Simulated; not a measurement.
Reaction (redistribution): `C[SiH2][SiH](C)F` + `O[SiH2]B(O)F` → `C[SiH](F)[SiH2]F` + `CB(O)[SiH2]O`

Calculated with an electronic-structure code (gas phase, PBE0-D4/def2-TZVP geometries, no zero-point term in ΔE). CCSD(T)/CBS is the MP2 limit (def2-TZVPP, def2-QZVPP) plus CCSD(T) − MP2 in def2-TZVPP, frozen cores. DFT in def2-TZVPP. Each species was taken in one conformer, which may not be the lowest.

(1) Is it downhill or uphill in electronic energy at CCSD(T)/CBS, and by how much? (Best estimate.)

(2) What do these levels give: BLYP-D4, r2SCAN-D4, BHLYP-D4, PBE0, r2SCANh, r2SCAN0? (Estimate.)

Largest T1 diagnostic among the species: 0.013.

## Answers

(1) The calculation gave: Uphill: ΔE = +10.3 kJ/mol.

(2) The calculation gave: BLYP-D4 12.4, r2SCAN-D4 14.8, BHLYP-D4 12.6, PBE0 16.9, r2SCANh 15.1, r2SCAN0 15.7 kJ/mol.

At CCSD(T), def2-SVP lies +20.3 kJ/mol from the extrapolated value and def2-TZVPP +4.8 kJ/mol. Leaving LDA and LC-ωPBE aside and taking each functional with its dispersion term where it has one, the values, not all of them listed here, spread over 6.1 kJ/mol, from B97M-V to HSE06-D4.

Wall times of runs on species here (9 to 14 atoms): BLYP-D4/def2-TZVPP single point (4 runs), 1.2 to 2.3 s each; CCSD(T)/def2-TZVPP single point (4 runs), 2.5 to 4.3 min each. They ran on 2 to 4 threads of various AMD EPYC and Arm Neoverse processors. The hosts were shared with other jobs. The program was a development build.
